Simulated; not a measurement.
Values are calculated unless marked as measured or tabulated.
Mt I, 109 electrons, occupied as [Rn] 5f14 6d6.75 7s2 7p0.25 (fractional occupations, a model configuration).

Code: a radial shooting solver on a logarithmic mesh with Libxc functionals. Model: non-relativistic Kohn-Sham, LDA (Slater exchange, Perdew-Wang correlation), spin-unpolarised, spherical densities, point nucleus; relativity is left out, which matters for an element this heavy.

Energy parts (hartree):
part                       energy
total                 -38377.1190
kinetic                38368.3090
electron-nucleus      -91011.6439
Hartree                14828.7287
exchange-correlation    -562.5127

Orbitals (lengths in bohr, moments of r in powers of bohr):
orbital,occ.,eigenvalue (hartree),<r^4>,<r^2>
1s,2,-5247.365,1.656e-07,0.0002566
2s,2,-942.2449,0.00002520,0.003890
2p,6,-916.9440,0.00001546,0.002843
3s,2,-251.3687,0.0007690,0.02285
3p,6,-238.4723,0.0006554,0.02067
3d,10,-214.2844,0.0004036,0.01539
4s,2,-69.61066,0.01318,0.09694
4p,6,-63.29608,0.01308,0.09563
4d,10,-51.40558,0.01246,0.09114
4f,14,-34.65360,0.01023,0.07825
5s,2,-16.44923,0.1929,0.3733
5p,6,-13.72809,0.2188,0.3945
5d,10,-8.79748,0.2961,0.4495
5f,14,-2.57978,0.6828,0.6364
6s,2,-2.53292,4.162,1.710
6p,6,-1.67372,6.259,2.062
6d,6.75,-0.38224,27.75,3.962
7s,2,-0.19547,300.3,13.76
7p,0.25,-0.06957,1120,25.38

The highest occupied level is 7p at -1.893 eV. Summed over all electrons, <r^2> = 96.04 bohr^2, which gives a Langevin (diamagnetic) susceptibility term of -76.1 x 10^-6 cm^3/mol. Virial ratio -V/T = 2.00023. The density falls to 0.001 e/bohr^3 at r = 4.98 bohr.

Timing: the calculation behind this needed 0.16 s on one thread (processor not recorded).
